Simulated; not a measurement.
Hs, configuration [Rn] 5f14 6d6 7s2 (the NIST ground configuration). Method: Dirac Kohn-Sham, BLYP, spin-unpolarised, spherical densities, finite nucleus; open shells are shared between the two j in proportion to 2j + 1; Fermi nuclear charge, rms radius 5.97 fm (estimated from 0.836 A^(1/3) + 0.57 fm); computed with a radial shooting solver on a logarithmic mesh with Libxc functionals.

Normalised radial functions P(r) = r R(r) (large component), r in bohr:

r            6p3/2    7s1/2
0.0005464   0.0008   0.0304
0.0008901   0.0020   0.0394
0.00145     0.0048   0.0489
0.002362    0.0113   0.0569
0.003848    0.0254   0.0585
0.006268    0.0541   0.0455
0.01021     0.1052   0.0088
0.01664     0.1731  -0.0484
0.0271      0.2037  -0.0844
0.04415     0.0771  -0.0225
0.07192    -0.2082   0.1056
0.1172     -0.1866   0.0309
0.1909      0.3262  -0.1598
0.3109      0.0313   0.1154
0.5065     -0.5350   0.0936
0.8251      0.4929  -0.3374
1.344       0.9935   0.1524
2.19        0.3941   0.6816
3.539       0.0475   0.4810
5.765       0.0011   0.1272
9.391       0.0000   0.0099

6p3/2: eigenvalue -40.705 eV, 4 radial nodes at r = 0.0509, 0.142, 0.316, 0.686 bohr, <r> = 1.37 bohr, 90 % of the charge inside 1.97 bohr. 7s1/2: eigenvalue -7.604 eV, 6 radial nodes at r = 0.0111, 0.0480, 0.125, 0.270, 0.552, 1.22 bohr, <r> = 2.80 bohr, 90 % of the charge inside 4.14 bohr.

Time and hardware: the calculation behind this took 0.32 s of wall time on one thread (processor not recorded).
